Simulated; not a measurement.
Reactions of `CC(C)(O)Cl`.

Program: an electronic-structure code. Geometries: PBE0-D4/def2-TZVP. ΔE: electronic, gas phase. CCSD(T)/CBS is the MP2 limit (def2-TZVPP, def2-QZVPP) plus CCSD(T) − MP2 in def2-TZVPP, frozen cores. This one scheme is used for every species, atoms too. For atomizations the MP2-based limit and the directly extrapolated one differ by several kJ/mol either way, and by 10 to 25 for some Ge, Se and Sn compounds, so smaller differences from it don't rank the levels. Open shells (•) are unrestricted, without spin–orbit coupling. Spin–orbit coupling would lower the free atoms: a little for C, Cl, O. For Ge outer-core shells are correlated without core-valence functions, so the limit isn't a true one: a few kJ/mol of doubt a bond, and 10 to 20 or more in all where bonds break to atoms. Scalar relativity is left out up to krypton. Each species was taken in one conformer, which may not be the lowest.

Problem. Order these by ΔE at CCSD(T)/CBS, lowest first. (An estimate is asked.)
A. `CC(C)(O)Cl` + CH₄ → `CC(C)(C)Cl` + H₂O
B. `CC(C)(O)Cl` + `O[SiH2][NH][GeH3]` → `C[N]([GeH3])[SiH2]O` + `CC(O)Cl`
C. `CC(C)(O)Cl` → `[CH2]` (triplet) + `CC(O)Cl`
D. `CC(C)(O)Cl` → 3 C• + Cl• + 7 H• + O•
E. `CC(C)(O)Cl` → `OCCCCl`
F. `CC(C)(O)Cl` + HCl → `CC(C)(Cl)Cl` + H₂O
G. `CC(C)(O)Cl` + NH₃ → `CC(C)(N)O` + HCl

Solution. A (-23.9 kJ/mol), F (+1.4 kJ/mol), G (+21.6 kJ/mol), E (+44.1 kJ/mol), B (+62.2 kJ/mol), C (+456.3 kJ/mol), D (+4581.2 kJ/mol).

Largest T1 diagnostic: 0.012, for `C[N]([GeH3])[SiH2]O`.

Wall times of runs on species here (2 to 14 atoms): PBE0-D4/def2-TZVPP single point (13 runs), 0.2 to 6 s each on 2 to 4 threads, plus one NVIDIA H100 GPU for one of the runs; CCSD(T)/def2-TZVPP single point (13 runs), 0.25 s to 5.8 min each on 2 to 4 threads, plus one NVIDIA H100 GPU for one of the runs. They ran on various AMD EPYC, Arm Neoverse and Intel Xeon processors (where recorded). Some hosts and some GPUs were shared with other jobs. The program was a development build.
